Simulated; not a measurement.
Fr X, configuration [Xe] 4f14 5d10. Calculated with a radial shooting solver on a logarithmic mesh with Libxc functionals: Dirac Kohn-Sham, exchange-only PBE, spin-unpolarised, spherical densities, finite nucleus; Fermi nuclear charge, rms radius 5.6951 fm.

Normalised radial functions P(r) = r R(r) (large component), r in bohr:

r,5p1/2,5p3/2
0.0005785,0.0106,0.0008
0.0007715,0.0139,0.0014
0.001029,0.0183,0.0025
0.001373,0.0243,0.0042
0.001831,0.0325,0.0071
0.002442,0.0439,0.0119
0.003283,0.0604,0.0200
0.004378,0.0830,0.0329
0.005839,0.1142,0.0532
0.007788,0.1562,0.0840
0.01039,0.2102,0.1286
0.01385,0.2738,0.1888
0.01848,0.3374,0.2608
0.02465,0.3786,0.3299
0.03287,0.3595,0.3636
0.04384,0.2349,0.3123
0.05895,-0.0246,0.1232
0.07862,-0.3408,-0.1787
0.1049,-0.5306,-0.4550
0.1399,-0.3601,-0.4566
0.1865,0.1935,-0.0370
0.2488,0.7151,0.5493
0.3318,0.5994,0.6981
0.4426,-0.2431,0.0812
0.5903,-1.1270,-0.8471
0.7873,-1.3278,-1.2923
1.05,-0.8757,-1.0144
1.412,-0.3316,-0.4591
1.883,-0.0713,-0.1205
2.511,-0.0073,-0.0158
3.35,-0.0003,-0.0008
4.468,0.0000,0.0000

5p1/2: eigenvalue -284.22 eV, 3 radial nodes at r = 0.0576, 0.171, 0.413 bohr, <r> = 0.784 bohr, 90 % of the charge inside 1.12 bohr. 5p3/2: eigenvalue -247.82 eV, 3 radial nodes at r = 0.0669, 0.190, 0.454 bohr, <r> = 0.863 bohr, 90 % of the charge inside 1.23 bohr.

Time and hardware: the run behind this took 0.17 s (wall time) on one thread (processor not recorded).
